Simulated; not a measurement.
(Me2Ga-mu-TeMe)2 (C₆H₁₈Ga₂Te₂), relaxed as a singlet with RKS PBE0-D4/def2-SVP, starting from the GFN2-xTB geometry. Force threshold 0.03 eV/Å.

In the def2 sets Te takes a core potential; there is no spin–orbit coupling.

Start:

```xyz
28

Ga    0.403   -0.930   -1.494
C     1.218    0.383   -2.820
C     0.170   -2.921   -1.817
Te    1.803   -0.814    0.862
C     2.348    1.287    0.654
Ga   -0.789   -0.304    1.596
C    -0.875    1.479    2.576
C    -1.426   -2.082    2.343
Te   -2.101   -0.046   -0.801
C    -1.389    2.008   -0.949
H     0.739    0.219   -3.792
H     1.124    1.447   -2.586
H     2.284    0.159   -2.946
H     1.132   -3.423   -1.974
H    -0.322   -3.415   -0.969
H    -0.444   -3.113   -2.706
H     3.369    1.418    0.992
H     2.275    1.583   -0.387
H     1.689    1.897    1.263
H    -1.882    1.582    2.994
H    -0.177    1.468    3.421
H    -0.673    2.378    1.986
H    -1.217   -2.909    1.652
H    -0.935   -2.320    3.293
H    -2.507   -2.078    2.529
H    -1.384    2.310   -1.990
H    -2.050    2.656   -0.385
H    -0.382    2.080   -0.546
```

```tsv
step	energy (eV)	largest force component (eV/Å)	SCF passes
1	-125823.1206	0.704	17
2	-125823.2713	0.604	19
3	-125823.3218	0.175	19
4	-125823.3372	0.050	19
5	-125823.3405	0.038	19
6	-125823.3419	0.015	20
7	-125823.3433	0.053	19
8	-125823.3437	0.043	20
9	-125823.3438	0.014	20
```

Force components are those of the run's own axes.

End:

Cartesian coordinates in Å:
```
Ga 0.437 -0.979 -1.536
C 1.244 0.225 -2.880
C 0.138 -2.925 -1.706
Te 1.771 -0.669 0.824
C 2.304 1.420 0.608
Ga -0.804 -0.331 1.658
C -0.919 1.355 2.685
C -1.398 -2.124 2.240
Te -1.953 0.084 -0.776
C -1.338 2.150 -0.956
H 0.692 0.140 -3.830
H 1.222 1.281 -2.573
H 2.293 -0.056 -3.066
H 1.093 -3.444 -1.882
H -0.321 -3.352 -0.801
H -0.528 -3.136 -2.557
H 3.332 1.541 0.971
H 2.248 1.701 -0.450
H 1.622 2.032 1.209
H -1.962 1.525 2.999
H -0.294 1.295 3.591
H -0.596 2.230 2.103
H -1.221 -2.888 1.468
H -0.859 -2.429 3.151
H -2.476 -2.113 2.467
H -1.382 2.433 -2.015
H -2.029 2.768 -0.370
H -0.316 2.266 -0.578
```

By distances, no bond broke or formed. The bond that changes most is Ga6–C7, from 2.04 to 1.98 Å (atoms count from 1).

The force fell under the threshold at step 6, but the optimiser went on. No frequencies were taken in this run, so the end may be a saddle point.

It took 2.5 min on 4 threads of Arm Neoverse V2 on a shared host, peak host memory 1.7 GiB.
